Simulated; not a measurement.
Reactions of `F[CH2][SnH2][Cl]`.

Gas-phase electronic energies from the program, PBE0-D4/def2-TZVP geometries. CBS: MP2 limit from def2 TZ/QZ plus the TZ coupled-cluster correction, frozen cores. This one scheme is used for every species. Double bonds are as drawn, so ΔE can hold a change between cis and trans. DFT in def2-TZVPP. def2 core potentials past Kr. For Br, Ga, In, Nb, Sn outer-core shells are correlated without core-valence functions, which leaves a few kJ/mol of doubt a bond. Scalar relativity is left out up to krypton. Each species was taken in one conformer, which may not be the lowest.

```tsv
reaction	ωB97M-V (kJ/mol)	MP2/CBS(def2) (kJ/mol)	B2PLYP (kJ/mol)	HF/CBS(def2) (kJ/mol)	CCSD(T)/CBS(def2) (kJ/mol)
`F[CH2][SnH2][Cl]` + `[O]=[Nb]([F])([Cl])[Cl]` → `F[CH2][SnH2][F]` + `[O]=[Nb]([Cl])([Cl])[Cl]`	47	30	39	48	38
`F[CH2][SnH2][Cl]` + `FBr` → `[Cl][SnH2][Br]` + `FCF`	-329	-348	-331	-374	-335
`F[CH2][SnH2][Cl]` + `Cl[Si](Cl)(Cl)Br` → `[Cl][SnH2][Si](Cl)(Cl)Cl` + `FCBr`	81	87	77	83	81
`F[CH2][SnH2][Cl]` + `C/C=C/O` → `F[CH2][SnH3]` + `C/C=C(\O)Cl`	144	151	147	169	149
`F[CH2][SnH2][Cl]` + `[OH][Ga]([Cl])[Br]` → `F[CH2][SnH2][Br]` + `[OH][Ga]([Cl])[Cl]`	-3	-4	-2	-4	-4
`F[CH2][SnH2][Cl]` + `[OH][Ga]([SH])[SH]` → `F[CH2][SnH2][SH]` + `[OH][Ga]([SH])[Cl]`	-1	0	-1	-1	1
`F[CH2][SnH2][Cl]` + `S[SiH](Cl)Cl` → `[Cl][SnH2][Cl]` + `FC[SiH](S)Cl`	-11	-7	-11	-25	-10
`F[CH2][SnH2][Cl]` + `CC(O)(O)F` → `[OH][SnH2][Cl]` + `CC(O)(F)CF`	-63	-75	-67	-67	-70
`F[CH2][SnH2][Cl]` + `C/C(F)=C\O` → `[CH3][SnH2][CH2]F` + `O/C=C(/F)Cl`	141	139	143	172	141
`F[CH2][SnH2][Cl]` + `[CH3][InH][O][SiH3]` → `[SiH3][O][SnH2][Cl]` + `[CH3][InH][CH2]F`	27	32	30	24	31
```

Largest T1 diagnostic: 0.021, for `[O]=[Nb]([F])([Cl])[Cl]`.

Wall-clock times of runs on species here (2 to 12 atoms): PBE0-D4/def2-TZVPP single point (31 runs), 0.45 to 7 s each on 2 to 4 threads, plus one NVIDIA H100 GPU for one of the runs; CCSD(T)/def2-TZVPP single point (31 runs), 1.4 s to 6.1 min each on 2 to 4 threads, plus one NVIDIA H100 GPU for 3 of the runs. They ran on various AMD EPYC, Arm Neoverse and Intel Xeon processors (where recorded). Some hosts and some GPUs were shared, and the program was a development build.
